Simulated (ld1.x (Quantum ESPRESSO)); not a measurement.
# vanadium: RRKJ pseudisation with PBEsol, scalar-relativistic reference atom.

```
Element                 : vanadium
Generator               : ld1.x (Quantum ESPRESSO) 7.5
Type                    : norm-conserving RRKJ (Kleinman–Bylander form)
Functional              : PBEsol
Relativity              : scalar-relativistic
Frozen core             : [Ne]
Valence charge          : 13
Reference configuration : 3s2 3p6 3d3 4s2 4p0
Partial waves           : 3s (bound): rc 1.25 bohr; 3p (bound): rc 0.85 bohr; 3d (bound): rc 1.40 bohr
Local potential         : all-electron potential smoothed inside 0.80 bohr (lloc = -1)
Core correction         : Bessel-smoothed model core inside 0.85 bohr
```

Occupied shells without a wave of their own: 4s. They enter only through the test configuration that unscreens the potential, and ld1.x also counts them in the model core charge.

All-electron outer shells of the reference configuration (PBEsol, scalar-relativistic, ld1.x):

| shell | level (eV) | outermost node (bohr) | outermost maximum (bohr) |
| --- | --- | --- | --- |
| 2s | -601.89 | 0.09 | 0.26 |
| 2p | -502.79 | – | 0.21 |
| 3s | -70.03 | 0.38 | 0.82 |
| 3p | -43.95 | 0.35 | 0.84 |
| 3d | -5.18 | – | 0.90 |
| 4s | -4.72 | 1.17 | 2.76 |
| 4p | -1.43 | 1.30 | 3.63 |

(1) Estimate the cutoffs (Ry, on a coarse ladder) from which the occupation-weighted sum of valence levels, in a spherical-Bessel basis at the reference potential, stays within 10 and 1 mRy of its value at 400 Ry.

(2) Does the potential have ghost states?

(3) Which valence shell sets the plane-wave cutoff?

(4) Tests: 3s2 3p6 3d3 4s1 4p0; 3s2 3p6 3d3 4s0 4p0; 3s2 3p6 3d2 4s0 4p0; 3s2 3p6 3d1 4s0 4p0; 3s2 3p6 3d3.5 4s1.5 4p0; 3s2 3p5 3d3 4s2 4p0; 3s2 3p6 3d4 4s1 4p0. Which has the largest error in its energy relative to the reference configuration, and how large is it?

## Answers

(1) 160 Ry and 230 Ry.

(2) No extra level below or beside the all-electron valence levels (s, p, d, f tested).

(3) 3p: its level needs 180 Ry to come within 1 mRy, against 100 Ry for 4s.

(4) 3s2 3p6 3d1 4s0 4p0, with -2767 meV (all-electron minus pseudo) on +96.63 eV.

ld1.x takes every shell without a wave as core, so the model core holds the 4s electrons as well and exchange and correlation see them twice. This cancels in the reference configuration, but the file is broken for other ones, and its errors say nothing about a proper core correction.

Time and hardware: the calculation behind this took 1.1 s on one thread (processor not recorded).
